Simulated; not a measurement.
Results at the PBE0-D4/def2-TZVP geometry: HOMO–LUMO gap (B3LYP/def2-TZVPP) 6.98 eV; HOMO energy (PBE0/def2-TZVPP) -7.83 eV; size of the dipole moment (B3LYP/def2-TZVPP) 1.47 D.

Each molecule was computed in one conformer, which needn't be the lowest.

Task: Which molecule gave them?
A. `N[SiH]([SiH3])[SnH3]`
B. `C=[CH][GeH2][CH2]F`
C. `O=[C]([SiH3])[SnH3]`
D. `C/[C]([GeH3])=C\F`

Result: B. The others give `N[SiH]([SiH3])[SnH3]`: 5.94, -6.88, 1.66; `O=[C]([SiH3])[SnH3]`: 4.00, -6.31, 1.73; `C/[C]([GeH3])=C\F`: 7.10, -7.37, 0.82.

B3LYP here is the variant with VWN-RPA as its local correlation; programs differ in this.

Wall-clock time of a run on species here: PBE0-D4/def2-TZVP vibrational analysis, 2 min. It ran on 4 threads of Intel Xeon 6975P-C. Shared host; development build.
